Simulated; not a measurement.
Values are calculated unless marked as measured or tabulated.
Excited configurations of Cf I: one electron is placed in a higher orbital outside [Rn] 5f10 7s1. The ground configuration is [Rn] 5f10 7s2. Level of theory: scalar-relativistic Kohn-Sham, PBE, spin-polarised, spherical densities, finite nucleus; open shells are filled with parallel spins first (spin-orbit coupling, left out, can overturn this in heavy ions); Fermi nuclear charge, rms radius 5.84 fm (estimated from 0.836 A^(1/3) + 0.57 fm) (a radial shooting solver on a logarithmic mesh with Libxc functionals). Excitation = E - E(ground); binding = E(ion) - E, where the ion is the core of charge +1; n* = 1/sqrt(2 binding) in atomic units, and the quantum defect is n - n*.

| outer orbital | excitation (eV) | binding (eV) | n* | quantum defect | eigenvalue (eV) | <r> (bohr) |
|---|---|---|---|---|---|---|
| 6d | 2.480 | 3.782 | 1.897 | 4.103 | -1.096 | 3.934 |
| 6f | 5.282 | 0.979 | 3.728 | 2.272 | -0.472 | 16.29 |
| 7p | 2.658 | 3.604 | 1.943 | 5.057 | -1.891 | 5.663 |
| 7d | 4.743 | 1.519 | 2.993 | 4.007 | -0.788 | 11.72 |
| 7f | 5.567 | 0.694 | 4.426 | 2.574 | -0.404 | 27.50 |

The Delta-SCF ionisation energy is 6.262 eV (NIST Atomic Spectra Database: 6.282 eV, measured). Self-interaction in the functional shifts the binding energies and quantum defects, so they are the method's values and not measured ones. Open shells are spherical and high-spin; term and fine-structure splittings are not resolved. Spin-orbit splitting is averaged out at the scalar-relativistic level.

Cost: 7 timed runs behind this needed 0.47 to 0.85 s of wall time each (median 0.52 s), on one thread (processor not recorded).
